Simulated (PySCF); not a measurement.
The numbers are results of PBE-D3(BJ)/def2-TZVP (PySCF 2.14.0), not measurements. Gas-phase values, no solvent. One relaxed conformer stands for a flexible species; it need not be the lowest. Excitations are Tamm–Dancoff values on a coarser integration grid. The basis has no diffuse functions, so Rydberg states are missing or too high.

Reference species (SMILES): `C(=C)[SiH]=C` (C–C–Si–C torsion 2°) (neutral, multiplicity 1).

```json
{
  "LUMO": "-2.55 eV",
  "HOMO–LUMO gap": "2.72 eV",
  "T1 excitation (TDA)": "2.13 eV"
}
```

Changed species: `C#CC[SiH3]`.

### Question
Give the shifts of the LUMO, HOMO–LUMO gap and T1 excitation (TDA).

### Answer
the LUMO rises by 2.17 eV, to -0.38 eV; the HOMO–LUMO gap goes up by 3.19 eV, to 5.91 eV; the T1 excitation (TDA) increases by 3.08 eV, to 5.21 eV.
